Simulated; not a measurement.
Reactions of C₃H₆AlF (`FC1C[CH]1[AlH2]`).

Calculated with an electronic-structure code (gas phase, PBE0-D4/def2-TZVP geometries, no zero-point term in ΔE). CCSD(T)/CBS adds triple-zeta CCSD(T) − MP2 to the extrapolated MP2 energy (def2 sets, frozen cores). This one scheme is used for every species. Each species was taken in one conformer, which may not be the lowest. Close contacts that the SMILES don't draw, and that count in the energies: H···Al 1.95 Å in `CB[NH][AlH2]`.

```tsv
reaction	MP2/CBS(def2) (kJ/mol)	HF/CBS(def2) (kJ/mol)	CCSD(T)/CBS(def2) (kJ/mol)
`F[C@H]1C[C@@H]1[AlH2]` + `BOC` → `BO[CH2][AlH2]` + `FC1CC1`	33	28	29
`F[C@H]1C[C@@H]1[AlH2]` + `CC(N)=S` → `CC(=S)[NH][AlH2]` + `FC1CC1`	-88	-91	-88
`F[C@H]1C[C@@H]1[AlH2]` + `CBN` → `CB[NH][AlH2]` + `FC1CC1`	-72	-68	-73
`F[C@H]1C[C@@H]1[AlH2]` + `CCNC` → `CC[N](C)[AlH2]` + `FC1CC1`	-88	-81	-87
`F[C@H]1C[C@@H]1[AlH2]` + `N[SiH2]S` → `N[SiH2][S][AlH2]` + `FC1CC1`	-129	-129	-126
`F[C@H]1C[C@@H]1[AlH2]` + CH₃OH → `C[O][AlH2]` + `FC1CC1`	-133	-149	-132
```

Largest T1 diagnostic: 0.017, for `CC(=S)[NH][AlH2]`.

Wall-clock times of runs on species here (6 to 15 atoms): PBE0-D4/def2-TZVP relaxation (14 runs), 6 s to 3.4 min each; PBE0-D4/def2-TZVP vibrational analysis (13 runs), 27 s to 3.6 min each. They ran on 2 to 4 threads of various Arm Neoverse and Intel Xeon processors (where recorded). Some hosts were shared, and the program was a development build.
